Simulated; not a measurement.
Reactions of `[BH2][SnH2][SiH3]`.

Gas-phase electronic energies from the program, PBE0-D4/def2-TZVP geometries. CCSD(T)/CBS is the MP2 limit (def2-TZVPP, def2-QZVPP) plus CCSD(T) − MP2 in def2-TZVPP, frozen cores. This one scheme is used for every species. Functionals use def2-TZVPP. Elements past krypton have def2 core potentials. For Ge, Sn outer-core shells are correlated without core-valence functions, which leaves a few kJ/mol of doubt a bond. Scalar relativity is left out up to krypton. Each species was taken in one conformer, which may not be the lowest.

| reaction | PBE0-D4 (kJ/mol) | HF/CBS(def2) (kJ/mol) | r2SCAN-D4 (kJ/mol) | CCSD/CBS(def2) (kJ/mol) | CCSD(T)/CBS(def2) (kJ/mol) |
| --- | --- | --- | --- | --- | --- |
| `[BH2][SnH2][SiH3]` + H₂S → `[SiH3][SnH2][SH]` + BH₃ | -60 | -77 | -62 | -64 | -64 |
| `[BH2][SnH2][SiH3]` + `O[SiH2][GeH2][F]` → `BO[SiH2][GeH2][F]` + `[SiH3][SnH3]` | -141 | -165 | -144 | -141 | -140 |
| `[BH2][SnH2][SiH3]` + NH₃ → `[BH2][SnH2][NH2]` + SiH₄ | 55 | 28 | 48 | 42 | 43 |
| `[BH2][SnH2][SiH3]` + H₂O → `[BH2][SnH2][OH]` + SiH₄ | 30 | -3 | 18 | 18 | 19 |
| `[BH2][SnH2][SiH3]` + `CBC` → `BCBC` + `[SiH3][SnH3]` | -28 | -26 | -30 | -22 | -23 |
| `[BH2][SnH2][SiH3]` + `NCOCO` → `[BH2][SnH2][NH2]` + `OCOC[SiH3]` | 16 | 5 | 8 | 3 | 1 |
| `[BH2][SnH2][SiH3]` + fluoromethane → `[BH2][SnH2][CH2]F` + SiH₄ | 76 | 66 | 71 | 69 | 68 |
| `[BH2][SnH2][SiH3]` + `BC(C)[SiH2]S` → `[BH2][SnH]([CH3])[SiH3]` + `BC[SiH2]S` | -31 | -42 | -34 | -40 | -40 |
| `[BH2][SnH2][SiH3]` + CH₃NH₂ → `C[NH][SnH2][SiH3]` + BH₃ | 20 | 7 | 15 | 11 | 9 |
| `[BH2][SnH2][SiH3]` + `C[O][AlH2]` → `[BH2][AlH][O]C` + `[SiH3][SnH3]` | 22 | 20 | 25 | 27 | 28 |

Largest T1 diagnostic: 0.014, for `[BH2][SnH2][OH]`.

Wall times of runs on species here (3 to 14 atoms): PBE0-D4/def2-TZVPP single point (25 runs), 0.2 to 6 s each on 2 to 4 threads; CCSD(T)/def2-QZVPP single point (6 runs), 1.4 to 16 s each on 2 threads; MP2/def2-QZVPP single point (19 runs), 4.7 to 45 s each on 2 to 4 threads; CCSD(T)/def2-TZVPP single point (25 runs), 0.3 s to 8.6 min each on 2 to 4 threads. They ran on various AMD EPYC, Arm Neoverse and Intel Xeon processors (where recorded). Some hosts were shared with other jobs. The program was a development build.
